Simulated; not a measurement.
An input meant for benzotrithiophene, `c1cc2c(s1)c1ccsc1c1ccsc21` (charge 0, singlet).

```yaml
crystal:
  periodic: [false, false, false]
  atoms:
    - {symbol: C, position_ang: [-1.887354, -2.995516, 0.131378]}
    - {symbol: C, position_ang: [-0.537487, -2.799529, 0.299027]}
    - {symbol: C, position_ang: [-0.158606, -1.419424, 0.167834]}
    - {symbol: C, position_ang: [-1.273689, -0.584634, -0.104662]}
    - {symbol: S, position_ang: [-2.748871, -1.515805, -0.191482]}
    - {symbol: C, position_ang: [-1.145977, 0.823990, -0.275472]}
    - {symbol: C, position_ang: [-2.144318, 1.820026, -0.552358]}
    - {symbol: C, position_ang: [-1.616859, 3.085596, -0.646069]}
    - {symbol: S, position_ang: [0.108182, 3.117194, -0.402655]}
    - {symbol: C, position_ang: [0.152032, 1.387399, -0.164597]}
    - {symbol: C, position_ang: [1.304663, 0.595401, 0.107211]}
    - {symbol: C, position_ang: [2.681829, 0.979492, 0.253225]}
    - {symbol: C, position_ang: [3.504168, -0.090049, 0.514952]}
    - {symbol: S, position_ang: [2.640654, -1.601353, 0.594340]}
    - {symbol: C, position_ang: [1.121728, -0.802795, 0.268889]}
    - {symbol: H, position_ang: [-2.441643, -3.940676, 0.178889]}
    - {symbol: H, position_ang: [-3.213028, 1.899902, -0.626437]}
    - {symbol: H, position_ang: [-3.213028, 1.599902, -0.676437]}
    - {symbol: H, position_ang: [-2.148378, 4.023449, -0.847909]}
    - {symbol: H, position_ang: [3.043357, 2.012796, 0.166192]}
    - {symbol: H, position_ang: [4.589919, -0.082733, 0.669585]}
basis:
  gaussian: {orbitals: "6-31++G**"}
hamiltonian: {xc: {name: PBE}}
```

```sh
$ dft run in.yaml --threads 4 --pin off --events-out ev --progress --plain --max-ram 6963MiB
```

It prints (some lines left out):

```
Functional definition: PBE
3357 factors; their error is unknown
mean field evaluation 1: about -44930.2114 eV, gradient 1.5e2 eV
mean field evaluation 2: about -43581.7987 eV, gradient 5.5e2 eV
mean field evaluation 4: about -44659.1646 eV, gradient 3.0e2 eV
mean field evaluation 8: about -44995.4302 eV, gradient 3.8e0 eV
mean field evaluation 16: about -44995.3661 eV, gradient 2.2e-4 eV
mean field evaluation 32: about -44977.9626 eV, gradient 5.2e1 eV
mean field evaluation 64: about -44995.3659 eV, gradient 1.7e-3 eV
mean field evaluation 96: about -44995.3376 eV, gradient 1.7e0 eV
a density is far from that of the atoms, so the factors are made again for it
3053 factors; integrals over basis functions are off by at most 1.3e-3 eV
mean field -44995.36610039 eV, -1653.5492052347 hartree, gradient 2.6e-6 eV, S^2 0.000000; 0 other end points of the search recorded, 0 dependent functions left out
reference -44995.36619764 eV, -1653.5492088086 hartree; 63, 63 occupied and 270, 270 virtual orbitals, 3053 factors
Total energy: -44995.36619764 eV, -1653.5492088086 hartree
```

In this input one atom was put on top of another. The calculation finished and met its thresholds. The result belongs to that input, not to the species as meant.

The 6-31G sets use Cartesian d functions.

Timing: the calculation behind this (21 atoms in its input) took 1.8 min of wall time on 4 threads of Arm Neoverse V1. The host was shared with other jobs. The program was a development build.
